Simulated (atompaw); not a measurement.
## Scattering properties, PAW (atompaw) potential for zinc

| Property | Result |
| --- | --- |
| Element | Zn (Z = 30) |
| Generator | atompaw 4.2.0.5 |
| Type | PAW |
| Functional | PBEsol |
| Relativity | scalar-relativistic |
| Frozen core | [Ne] |
| Valence charge | 20 |
| Reference configuration | 3s2 3p6 3d10 4s2 4p0 |
| Partial waves | 3s (bound): rc 1.10 bohr; 4s (bound): rc 1.30 bohr; 3p (bound): rc 1.00 bohr; 4p (bound, empty): rc 1.30 bohr; 3d (bound): rc 1.30 bohr; 3d channel at 1 Ry: rc 1.30 bohr |
| Local potential | bessel scheme, radius 0.95 bohr |
| Core correction | smooth core density matched at 0.95 bohr |
| Augmentation charge | sinc compensation charge, radius 0.95 bohr; PAW radius 1.30 bohr; waves and projectors: custom rrkj vanderbiltortho |

The phase is arctan(r·u′/u) with u = r·R(r), unwrapped; energies in Ry, scanned from -11 to 5 Ry. A pole is an energy at which the radial function vanishes at the test radius. The pseudo phase is shifted by a multiple of π to meet the all-electron one at the reference energy, and phase errors are pseudo minus all-electron; the curves can meet again beyond the range given. Levels narrower than the energy grid can be missing from the lists of poles.

```json
{"channel": "s", "radius (bohr)": "1.30", "reference energy (Ry)": "-0.44", "poles, all-electron": "-8.77", "poles, pseudo": "-8.78", "unbroken range about the reference energy with phases within 0.05 rad": "below 2.9", "phase error 1 Ry above the reference energy (rad)": "-0.001"}
{"channel": "p", "radius (bohr)": "1.30", "reference energy (Ry)": "-0.08", "poles, all-electron": "-5.18", "poles, pseudo": "-5.18", "unbroken range about the reference energy with phases within 0.05 rad": "the whole range", "phase error 1 Ry above the reference energy (rad)": "+0.000"}
{"channel": "d", "radius (bohr)": "1.30", "reference energy (Ry)": "-0.75", "poles, all-electron": "0.70", "poles, pseudo": "0.70", "unbroken range about the reference energy with phases within 0.05 rad": "the whole range", "phase error 1 Ry above the reference energy (rad)": "+0.000"}
```

Phases in the s channel:

```tsv
E (Ry)	all-electron	pseudo
-11.00	1.052	1.044
-10.76	0.961	0.952
-10.52	0.805	0.794
-10.28	0.492	0.478
-10.04	-0.140	-0.151
-9.80	-0.838	-0.841
-9.56	-1.209	-1.209
-9.32	-1.390	-1.390
-9.08	-1.492	-1.492
-8.84	-1.556	-1.558
-8.60	-1.601	-1.603
-8.36	-1.635	-1.636
-8.12	-1.661	-1.662
-7.88	-1.682	-1.683
-7.64	-1.699	-1.701
-7.40	-1.714	-1.717
-7.16	-1.728	-1.730
-6.92	-1.740	-1.742
-6.68	-1.751	-1.753
-6.44	-1.761	-1.763
-6.20	-1.771	-1.773
-5.96	-1.780	-1.782
-5.72	-1.789	-1.791
-5.48	-1.797	-1.800
-5.24	-1.806	-1.808
-5.00	-1.814	-1.816
-4.76	-1.823	-1.825
-4.52	-1.831	-1.833
-4.28	-1.840	-1.841
-4.04	-1.848	-1.850
-3.80	-1.857	-1.859
-3.56	-1.866	-1.868
-3.32	-1.875	-1.877
-3.08	-1.885	-1.887
-2.84	-1.895	-1.897
-2.60	-1.906	-1.907
-2.36	-1.917	-1.918
-2.12	-1.929	-1.929
-1.88	-1.941	-1.941
-1.64	-1.954	-1.954
-1.40	-1.968	-1.968
-1.16	-1.982	-1.983
-0.92	-1.998	-1.998
-0.68	-2.015	-2.015
-0.44	-2.034	-2.034
-0.20	-2.054	-2.054
0.04	-2.075	-2.076
0.28	-2.099	-2.100
0.52	-2.125	-2.126
0.76	-2.154	-2.156
1.00	-2.186	-2.189
1.24	-2.221	-2.226
1.48	-2.261	-2.267
1.72	-2.305	-2.315
1.96	-2.355	-2.369
2.20	-2.411	-2.431
2.44	-2.475	-2.502
2.68	-2.547	-2.584
2.92	-2.628	-2.679
3.16	-2.720	-2.787
3.40	-2.821	-2.908
3.64	-2.932	-3.042
3.88	-3.051	-3.185
4.12	-3.176	-3.332
4.36	-3.302	-3.476
4.60	-3.426	-3.614
4.84	-3.545	-3.740
```

Run time: the atompaw run behind this needed 8 s of wall time on one thread (processor not recorded).
